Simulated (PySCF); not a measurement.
Stationary points of [LrO2]-

These are results of PySCF, PBE0, basis Lr Stuttgart RSC 1997 with ECP60, O def2-SVP (scalar-relativistic core potentials, no spin–orbit coupling, density fitting), not measurements.

Relaxations began from a few typed shapes. The search is not exhaustive: other isomers or separated fragments can lie lower, and high-lying points may rest on an excited occupation.

Question: Which is the lowest minimum found?
A. singlet C2v: Lr–O 2.061 Å (×2), O–O 1.487 Å; Lr–O–O 68.9° (×2), O–Lr–O 42.3°
B. singlet C2v: Lr–O 1.918 Å (×2); O–Lr–O 108.2°
C. singlet C∞v: Lr–O 1.953 Å, Lr–O 2.057 Å; O–Lr–O 180.0°

Answer: B. The others lie at 106.5 (singlet C2v), 137.4 (singlet C∞v, a saddle point) kJ/mol above it.

Formally Lr is in oxidation state +3, d0. A d0 centre has no lone pair, yet it is C2v rather than linear: covalent bonding through the d orbitals favours lower symmetry. The polar-tensor charge on Lr, 0.87, is far below the formal one.

For the lowest minimum: the lowest empty level of this anion is unbound, so it and the gap depend on the basis. The basis has no diffuse functions, which an anion would want. No spin–orbit coupling is included, which matters more the heavier the element.

Timing: 3 timed runs behind this (inputs of 3 atoms) needed 23 to 31 s of wall time each, on 4 threads (processor not recorded).
